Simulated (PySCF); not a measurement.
Isomers of C8H9N, one GFN2-xTB conformer each. Single-point energies are computed at PBE0/pcSseg-1 (PySCF, gas phase, no added dispersion term), electronic only.

```csv
SMILES,GFN2-xTB relative energy (kJ/mol)
[H]/N=C\C1C=CC=CC=C1,172.1
c1ccc(C2CC2)nc1,0.0
[H]\N=C/C=C\C=C(\C)C#C,294.0
C/N=C/c1ccccc1,7.9
[H]/N=C\C1=CC=CCC=C1,153.1
```

Conformers: `[H]/[N:1]=[CH:2]\[CH:3]1[CH:4]=[CH:5][CH:6]=[CH:7][CH:8]=[CH:9]1` with N1–C2–C3–C4 -123°, C2–C3–C4–C5 166°, C4–C5–C6–C7 34°, C6–C7–C8–C9 -34°, C2–C3–C9–C8 -167°; `[cH:1]1[cH:2][cH:3][c:4]([CH:5]2[CH2:6][CH2:7]2)[n:8][cH:9]1` with C3–C4–C5–C6 146°; `[H]\[N:9]=[CH:8]/[CH:7]=[CH:6]\[CH:5]=[C:3](/[C:2]#[CH:1])[CH3:4]` with C3–C5–C6–C7 180°, C6–C7–C8–N9 180°; `[CH3:1]/[N:2]=[CH:3]/[c:4]1[cH:5][cH:6][cH:7][cH:8][cH:9]1` with N2–C3–C4–C5 1°; `[H]/[N:1]=[CH:2]\[C:3]1=[CH:4][CH:5]=[CH:6][CH2:7][CH:8]=[CH:9]1` with N1–C2–C3–C4 -174°, C3–C4–C5–C6 -34°, C5–C6–C7–C8 71°, C6–C7–C8–C9 -72°, C2–C3–C9–C8 -150°.

Question: What does PBE0/pcSseg-1 give for the same structures?

Answer: 
```csv
SMILES,PBE0/pcSseg-1 E (Eh),PBE0/pcSseg-1 (kJ/mol),GFN2-xTB (kJ/mol),point group
C/N=C/c1ccccc1,-364.52152,0.0,7.9,–
c1ccc(C2CC2)nc1,-364.51293,22.6,0.0,Cs
[H]/N=C\C1=CC=CCC=C1,-364.47200,130.0,153.1,C1
[H]/N=C\C1C=CC=CC=C1,-364.46233,155.4,172.1,Cs
[H]\N=C/C=C\C=C(\C)C#C,-364.41385,282.7,294.0,Cs
```

GFN2-xTB puts c1ccc(C2CC2)nc1 lowest instead; measured from each level's own lowest isomer, the values differ by up to 23.1 kJ/mol ([H]/N=C\C1=CC=CCC=C1: 153.1 against 130.0). As drawn, the lowest has an aromatic ring, which the highest lacks; the highest has a C≡C bond, an N–H bond and a C=C bond outside aromatic rings, which the lowest lacks.

Question: Which frontier levels, dipoles and rotational constants go with these structures?

Answer: 
```json
{"SMILES": "C/N=C/c1ccccc1", "HOMO (eV, PBE0/pcSseg-1)": "-6.96", "LUMO (eV)": "-1.23", "dipole (D)": "1.11", "A, B, C (MHz)": "5125, 921.9, 785.2"}
{"SMILES": "c1ccc(C2CC2)nc1", "HOMO (eV, PBE0/pcSseg-1)": "-6.98", "LUMO (eV)": "-0.69", "dipole (D)": "1.62", "A, B, C (MHz)": "4388, 1181, 1003"}
{"SMILES": "[H]/N=C\\C1=CC=CCC=C1", "HOMO (eV, PBE0/pcSseg-1)": "-6.84", "LUMO (eV)": "-1.65", "dipole (D)": "3.41", "A, B, C (MHz)": "3458, 1269, 995.3"}
{"SMILES": "[H]/N=C\\C1C=CC=CC=C1", "HOMO (eV, PBE0/pcSseg-1)": "-6.83", "LUMO (eV)": "-1.07", "dipole (D)": "2.38", "A, B, C (MHz)": "3307, 1217, 1017"}
{"SMILES": "[H]\\N=C/C=C\\C=C(\\C)C#C", "HOMO (eV, PBE0/pcSseg-1)": "-6.58", "LUMO (eV)": "-2.12", "dipole (D)": "2.99", "A, B, C (MHz)": "3901, 701.9, 597.0"}
```

Timing: 5 timed runs behind this (PBE0/pcSseg-1 NMR shielding; inputs of 18 atoms) took 24 to 35 s of wall time each (median 29 s), on one thread of various Arm Neoverse and Intel Xeon processors. The hosts were shared with other jobs.
